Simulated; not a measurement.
Reactions of C2H9BN2 (`BN(C)CN`).

Calculated with an electronic-structure code (gas phase, PBE0-D4/def2-TZVP geometries, no zero-point term in ΔE). CCSD(T)/CBS adds triple-zeta CCSD(T) − MP2 to the extrapolated MP2 energy (def2 sets, frozen cores). This one scheme is used for every species. DFT in def2-TZVPP. def2 core potentials past Kr. For Te outer-core shells are correlated without core-valence functions, which leaves a few kJ/mol of doubt a bond. One conformer a species, not always the lowest.

```json
{"reaction": "`BN(C)CN` + H₂Te → `B[TeH]` + `CNCN`", "B2PLYP (kJ/mol)": "79", "PBE0-D4 (kJ/mol)": "77", "CCSD(T)/CBS(def2) (kJ/mol)": "76"}
{"reaction": "`BN(C)CN` + `N[SiH3]` → `NCN[SiH3]` + `BNC`", "B2PLYP (kJ/mol)": "8", "PBE0-D4 (kJ/mol)": "10", "CCSD(T)/CBS(def2) (kJ/mol)": "12"}
{"reaction": "`BN(C)CN` + `NCS` → `BNCS` + `CNCN`", "B2PLYP (kJ/mol)": "-5", "PBE0-D4 (kJ/mol)": "-3", "CCSD(T)/CBS(def2) (kJ/mol)": "-1"}
{"reaction": "`BN(C)CN` + `OB[SiH3]` → `BOB[SiH3]` + `CNCN`", "B2PLYP (kJ/mol)": "48", "PBE0-D4 (kJ/mol)": "56", "CCSD(T)/CBS(def2) (kJ/mol)": "50"}
{"reaction": "`BN(C)CN` + `CCN[SiH3]` → `BN([SiH3])CC` + `CNCN`", "B2PLYP (kJ/mol)": "13", "PBE0-D4 (kJ/mol)": "13", "CCSD(T)/CBS(def2) (kJ/mol)": "10"}
{"reaction": "`BN(C)CN` + `C[SiH](S)Cl` → `BS[SiH](C)Cl` + `CNCN`", "B2PLYP (kJ/mol)": "66", "PBE0-D4 (kJ/mol)": "62", "CCSD(T)/CBS(def2) (kJ/mol)": "64"}
{"reaction": "`BN(C)CN` + `[OH][AlH][OH]` → `B[O][AlH][OH]` + `CNCN`", "B2PLYP (kJ/mol)": "10", "PBE0-D4 (kJ/mol)": "16", "CCSD(T)/CBS(def2) (kJ/mol)": "16"}
{"reaction": "`BN(C)CN` + `N[SiH2]N` → `NCN[SiH2]N` + `BNC`", "B2PLYP (kJ/mol)": "10", "PBE0-D4 (kJ/mol)": "11", "CCSD(T)/CBS(def2) (kJ/mol)": "14"}
```

Largest T1 diagnostic: 0.015, for `B[TeH]`.

Wall times of runs on species here (3 to 15 atoms): PBE0-D4/def2-TZVPP single point (19 runs), 0.25 to 10 s each; PBE0-D4/def2-TZVP vibrational analysis (16 runs), 1.5 s to 7.2 min each. They ran on 2 to 4 threads of various AMD EPYC, Arm Neoverse and Intel Xeon processors (where recorded). Some hosts were shared with other jobs. The program was a development build.
